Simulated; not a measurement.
The first iterations of a band of F5HOW + H2 (10 atoms, charge 0, multiplicity 1).

Level of theory: RKS B3LYP-D4/def2-SVP.

| Property | Result |
| --- | --- |
| movable images | 5 |
| climbing image | yes |
| spring | 5.0 eV/Å² |
| optimiser | quadratic models (default) |
| start path | through a guess of the saddle point |
| force threshold | 0.03 eV/Å |
| iteration limit | 60 |
| end points | relaxed |

Image 0:

```xyz
10
Properties=species:S:1:pos:R:3
W -0.179 -0.373 -0.214
O 0.078 -0.355 1.604
H 0.298 -0.100 2.507
F 1.514 -1.084 -0.521
F 0.517 1.357 -0.334
F -1.899 0.319 -0.050
F -0.885 -2.091 -0.214
F -0.402 -0.293 -2.057
H 1.140 2.324 1.932
H 1.245 2.450 2.676
```

Image 6:

```xyz
10
Properties=species:S:1:pos:R:3
W 0.086 0.243 -0.170
O 0.522 0.053 2.093
H -0.034 -0.700 2.367
F 1.760 -0.565 -0.095
F -0.136 1.707 -1.323
F -1.372 1.063 0.681
F -0.723 -1.335 0.533
F 0.001 -0.604 -1.835
H 1.077 1.471 0.455
H 0.249 0.819 2.622
```

| iteration | highest image above the first end (eV) | largest band force component (eV/Å) |
| --- | --- | --- |
| 1 | 5.215 | 24.962 |
| 2 | 2.487 | 3.558 |
| 3 | 2.040 | 3.909 |
| 4 | 1.892 | 1.246 |
| 5 | 1.898 | 3.865 |
| 6 | 1.483 | 1.276 |
| 7 | 1.166 | 0.618 |
| 8 | 1.465 | 1.179 |
| 9 | 1.365 | 2.645 |
| 10 | 1.328 | 0.697 |
| 11 | 1.373 | 0.820 |

**Question.** Does the band converge within its limit, and where does its top end?

**Answer.** It converged. It ended after 35 iterations with the highest image 1.774 eV above the first end. The profile has 2 maxima (images 3, 5) with wells between them (image 4): this band takes more than one step, which may be the mechanism or a detour left from its start path. Neighbouring images differ by up to 1.7 eV, so the band resolves the path poorly. A vibrational analysis at the climbing image gives one clearly imaginary mode, 1164i cm⁻¹: a first-order saddle point. The orbitals stay closed-shell, which can raise the energy where a bond breaks towards radicals; this wasn't checked here.

The run took 4.7 min on 4 threads of Intel(R) Xeon(R) 6975P-C (Granite Rapids), on a shared host, peak memory 0.4 GiB.
